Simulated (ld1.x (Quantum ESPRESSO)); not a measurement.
**Cutoff test, Cu, RRKJ**

```
Element                 : copper
Generator               : ld1.x (Quantum ESPRESSO) 7.5
Type                    : norm-conserving RRKJ (Kleinman–Bylander form)
Functional              : LDA (PZ)
Relativity              : scalar-relativistic
Frozen core             : [Ne]
Valence charge          : 19
Reference configuration : 3s2 3p6 3d10 4s0.5 4p0 (charge +0.5)
Partial waves           : 3p (bound): rc 0.65 bohr; 3d (bound): rc 1.15 bohr; 3s (bound): rc 0.65 bohr
Local potential         : the s channel
Core correction         : Bessel-smoothed model core inside 0.50 bohr
```

Occupied shells without a wave of their own: 4s. They enter only through the test configuration that unscreens the potential, and ld1.x also counts them in the model core charge.

The pseudo-atom Hamiltonian at the reference potential is diagonalised in spherical Bessel functions j_l(qr) that vanish at 20 bohr, with q² up to the cutoff. All-electron valence levels (Ry): 3p -5.5991, 4p -0.2611, 3d -0.6956, 3s -8.6937, 4s -0.6171.

Question: How do the lowest levels (Ry) of each channel move with the cutoff, and are there ghosts?

Answer:

| cutoff (Ry) | p #1 | p #2 | p #3 | d #1 | d #2 | s #1 | s #2 | f #1 | f #2 | Σ f·Δε (mRy) |
| --- | --- | --- | --- | --- | --- | --- | --- | --- | --- | --- |
| 8 | -1.4963 | -0.1249 | -0.0053 | -0.0323 | 0.0449 | -6.5286 | -0.4557 | 0.0379 | 0.1539 | 35661.6 |
| 18 | -3.3176 | -0.1886 | -0.0250 | -0.0340 | 0.0415 | -7.3115 | -0.5335 | 0.0379 | 0.1539 | 23111.8 |
| 35 | -4.9694 | -0.2392 | -0.0352 | -0.0372 | 0.0356 | -7.5019 | -0.5419 | 0.0379 | 0.1539 | 12783.6 |
| 55 | -5.3920 | -0.2542 | -0.0378 | -0.0698 | 0.0038 | -8.1085 | -0.5776 | 0.0379 | 0.1539 | 8691.8 |
| 90 | -5.4360 | -0.2562 | -0.0381 | -0.5747 | -0.0246 | -8.5906 | -0.6119 | 0.0379 | 0.1539 | 2397.2 |
| 140 | -5.5001 | -0.2580 | -0.0384 | -0.6951 | -0.0255 | -8.6515 | -0.6178 | 0.0379 | 0.1539 | 683.9 |
| 230 | -5.5849 | -0.2608 | -0.0389 | -0.6956 | -0.0255 | -8.6813 | -0.6193 | 0.0379 | 0.1539 | 109.3 |
| 400 | -5.5990 | -0.2613 | -0.0390 | -0.6957 | -0.0255 | -8.6930 | -0.6202 | 0.0379 | 0.1539 | 0.0 |

Result: no extra level below or beside the all-electron valence levels (p, d, s, f tested); 10 mRy is reached at over 300 Ry and 1 mRy at over 300 Ry.

ld1.x takes every shell without a wave as core, so the model core holds the 4s electrons as well and exchange and correlation see them twice. This cancels in the reference configuration, but the file is broken for other ones, and its errors say nothing about a proper core correction.

Run time: the run behind this took 1.7 s on one thread (processor not recorded).
